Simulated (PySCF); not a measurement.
TDDFT excited states: [C7H8AsO2Ru]+

Compound: [RuCp(CO)2(AsH3)]+, C₇H₈AsO₂Ru (charge +1 and singlet state).
Cartesian coordinates in Å at the PBE0-D3(BJ)/def2-SVP level; atoms count from 1:
```xyz
19
C7H8AsO2Ru angstrom
Ru     0.1462    0.3181   -0.3098
C     -0.0431    1.2991    1.6659
C      1.1570    0.5360    1.6534
C      0.8130   -0.8429    1.4772
C     -0.6124   -0.9206    1.4097
C     -1.1470    0.3909    1.5151
H     -0.1133    2.3776    1.8047
H      2.1654    0.9344    1.7666
H      1.5059   -1.6830    1.4666
H     -1.1956   -1.8366    1.3078
H     -2.2036    0.6557    1.5240
C      1.7493    0.5426   -1.2813
O      2.7397    0.6880   -1.8221
C     -0.6938    1.7067   -1.2792
O     -1.2067    2.5708   -1.8119
As    -0.6171   -1.3299   -1.9124
H      0.0173   -2.6931   -1.8408
H     -0.4479   -1.0217   -3.3749
H     -2.0762   -1.6987   -1.8740
```

Method used: TDDFT CAM-B3LYP/def2-SVPD, vertical, gas phase, core orbitals frozen in the response, def2 core potentials past Kr (PySCF 2.14.0, density-fitted response routines). Spin–orbit coupling is left out.

Task: What does the calculation give for the low-lying excited states?

Result: 

```csv
state,E (eV),E (kJ/mol),λ (nm),f,|μ| (D),"main configurations (H = HOMO, L = LUMO)"
S1,4.16,401,298.0,0.0000,0.03,H→L (85%)
S2,4.42,426,280.5,0.014,0.91,"H-1→L (62%), H-2→L (21%)"
S3,4.88,471,254.2,0.030,1.28,"H-2→L (40%), H→L+1 (22%), H-1→L (15%)"
S4,5.02,484,246.9,0.0046,0.49,"H→L+1 (53%), H-2→L (28%)"
S5,5.05,487,245.6,0.0005,0.16,H-1→L+1 (79%)
S6,5.42,523,228.8,0.0001,0.06,"H-2→L+1 (78%), H-2→L+5 (10%)"
S7,5.80,559,213.9,0.0036,0.40,"H-1→L+2 (29%), H-1→L+4 (24%), H→L+4 (13%)"
S8,5.82,561,213.1,0.0018,0.29,"H→L+2 (22%), H-1→L+5 (17%), H→L+4 (16%)"
S9,5.92,571,209.4,0.0047,0.46,"H-3→L (41%), H→L+2 (28%)"
S10,5.97,576,207.6,0.0022,0.32,"H-3→L (28%), H→L+2 (21%), H→L+4 (11%)"
```

Triplets, Tamm–Dancoff:

```json
{"state": "T1", "E (eV)": "3.78", "λ (nm)": "328.3", "main configurations (H = HOMO, L = LUMO)": "H→L (84%)"}
{"state": "T2", "E (eV)": "3.97", "λ (nm)": "312.3", "main configurations (H = HOMO, L = LUMO)": "H-1→L (75%), H-2→L (10%)"}
{"state": "T3", "E (eV)": "4.34", "λ (nm)": "285.6", "main configurations (H = HOMO, L = LUMO)": "H→L+1 (68%), H-2→L (10%)"}
{"state": "T4", "E (eV)": "4.46", "λ (nm)": "278.3", "main configurations (H = HOMO, L = LUMO)": "H-2→L (71%), H→L+1 (12%)"}
```

The lowest singlet comes at 298 nm (401 kJ/mol) in the ultraviolet; it is dark (f under 0.0005); its leading configuration is HOMO→LUMO (85%). The most intense listed level is S3 at 4.88 eV (254 nm, f = 0.030), 0.72 eV above S1. For S1 the Löwdin share of ruthenium is 46% in HOMO and 41% in LUMO; for S3 the Löwdin share of ruthenium is 65% in HOMO-2 and 41% in LUMO. Orbital energies (eV): HOMO-3 -14.44, HOMO-2 -13.79, HOMO-1 -13.01, HOMO -12.91, LUMO -4.54, LUMO+1 -3.93, LUMO+2 -3.50. Weighted by f, the mean energy of these states is 4.99 eV. Singlets were solved by full linear response, triplets in the Tamm–Dancoff approximation.

Time and hardware: the TDDFT CAM-B3LYP/def2-SVPD run behind this (19 atoms in its input) took 9 min of wall time on one thread of Intel Xeon at 2.5 GHz, with a peak memory of 2 GiB. The host was shared, so the time is rough.
